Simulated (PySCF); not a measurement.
Ga2(mu-H)2(H)4 (Ga2H6), SMILES [GaH3].[GaH3] (of the two monomers; the molecule is their bridged dimer), neutral, multiplicity 1. Atoms are numbered in the order given.

```xyz
8

Ga     0.0000     0.0000     1.2881
Ga     0.0000     0.0000    -1.2881
H      1.1761     0.0000     0.0000
H      0.0000     1.4049     1.9381
H      0.0000    -1.4049     1.9381
H     -1.1761     0.0000     0.0000
H      0.0000     1.4049    -1.9381
H      0.0000    -1.4049    -1.9381
```
Charge 0, spin multiplicity 1.

Geometry optimised at r2SCAN-D4/def2-TZVP. The isomer is the one that the SMILES or the coordinates give; other isomers of the formula were not compared.

Two levels are set side by side: PBE/pcSseg-1 (PySCF) and HF/pcSseg-1 (PySCF). GIAO shifts against TMS (¹H) at the same level; non-relativistic, no solvent, atoms listed together averaged. Differences are taken from unrounded values.

```csv
quantity,HF,PBE,PBE minus HF
"δ(¹H) of H3, H6 (ppm)",1.87,2.76,0.89
"δ(¹H) of H4, H5, H7, H8 (ppm)",4.26,5.17,0.91
```

Rough cost on one machine, each run with all the roots and properties that it gave: HF against PBE within a factor of 2.
